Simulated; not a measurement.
The numbers below are computed, except where a source is named.
Spin polarisation of the 6p1 shell in Po3+. Start: [Hg] 6p(up 0.5, down 0.5); electrons of 6p are moved from spin down to spin up, other shells keep equal spins. Level of theory: scalar-relativistic Kohn-Sham, PBE, spin-polarised, spherical densities, finite nucleus; Fermi nuclear charge, rms radius of each element as measured or else 0.836 A^(1/3) + 0.57 fm (a radial shooting solver on a logarithmic mesh with Libxc functionals).

| moment (Bohr magnetons) | E - E(0) (eV) | e(6p up) (eV) | e(6p down) (eV) | 6s down minus up (eV) | 5d down minus up (eV) |
|---|---|---|---|---|---|
| 0 | 0.000 | -29.985 | -29.985 | 0.000 | 0.000 |
| 0.25 | -0.015 | -30.101 | -29.866 | 0.209 | 0.047 |
| 0.5 | -0.059 | -30.213 | -29.743 | 0.418 | 0.095 |
| 0.75 | -0.132 | -30.322 | -29.616 | 0.626 | 0.143 |
| 1 | -0.235 | -30.427 | -29.482 | 0.833 | 0.191 |

At moment 1 the spin-polarisation energy is -0.235 eV and the 6p exchange splitting 0.945 eV, that is 0.945 eV per Bohr magneton; E = -I m^2/4 would give I = 0.941 eV.

Time and hardware: 5 timed runs behind this took 0.27 to 0.29 s of wall time each (median 0.28 s), on one thread (processor not recorded).
